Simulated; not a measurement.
Input (CCSD(T)/def2-SVPD):

Input:
```yaml
crystal:
  periodic: [false, false, false]
  atoms:
    - {symbol: Sn, position_ang: [0.01114602, -0.00128202, 0.95658782]}
    - {symbol: Br, position_ang: [0.97803194, 1.68007376, -0.69251525]}
    - {symbol: Br, position_ang: [-0.99395483, -1.67824230, -0.67403877]}
basis:
  gaussian:
    orbitals: def2-SVPD
total_charge: -1
magnetization: {spin_polarized: true, initial_magnetization: 1}
correlation: {method: ccsd_t, electrons: outside_noble_gas}
```

Output:

```
Functional definition: HF
integrals: 0.33 GiB planned
1212 factors; integrals over basis functions are off by at most 2.5e-4 eV
mean field: 1.14 GiB planned
mean field evaluation 1: about -145790.4423 eV, gradient 9.3e0 eV
mean field evaluation 2: about -145790.4873 eV, gradient 9.3e0 eV
mean field evaluation 4: about -145791.2130 eV, gradient 1.1e0 eV
mean field evaluation 8: about -145791.2505 eV, gradient 8.5e-2 eV
mean field evaluation 16: about -145791.0406 eV, gradient 4.6e0 eV
mean field evaluation 32: about -145789.0273 eV, gradient 1.9e-1 eV
mean field evaluation 64: about -145788.7148 eV, gradient 1.9e0 eV
mean field -145791.25081244 eV, -5357.7296464982 hartree, gradient 3.8e-6 eV, S^2 0.770383; 1 other end points of the search recorded, 0 dependent functions left out
determinant -145791.25081244 eV, -5357.7296464982 hartree, with singles and doubles -145800.62426095 eV, -5358.0741143772 hartree
determinant -145789.03010735 eV, -5357.6480370914 hartree, with singles and doubles -145798.67530563 eV, -5358.0024915903 hartree
37 core orbitals not correlated
reference -145791.25081244 eV, -5357.7296464982 hartree; 10, 9 occupied and 67, 68 virtual orbitals, 1212 factors
second order -8.58938482 eV of doubles, -0.00000000 eV of singles
coupled cluster: 0.50 GiB planned
cycle   1  -9.36005119 eV  change   -1.8e-1 eV  update   2.5e-2
cycle   2  -9.37340611 eV  change   -1.3e-2 eV  update   6.8e-3
cycle   3  -9.37571475 eV  change   -2.3e-3 eV  update   3.3e-3
cycle   4  -9.37635494 eV  change   -6.4e-4 eV  update   8.4e-4
cycle   5  -9.37648849 eV  change   -1.3e-4 eV  update   3.2e-4
cycle   6  -9.37659494 eV  change   -1.1e-4 eV  update   1.4e-4
cycle   7  -9.37662426 eV  change   -2.9e-5 eV  update   5.6e-5
cycle   8  -9.37662437 eV  change   -1.1e-7 eV  update   2.1e-5
perturbative correction -0.29529176 eV, -0.0108517721 hartree
Total energy: -145800.92272858 eV, -5358.0850828602 hartree
```

This state (charge -1, doublet) is run at the relaxed geometry of the species with charge 0 and multiplicity 1.
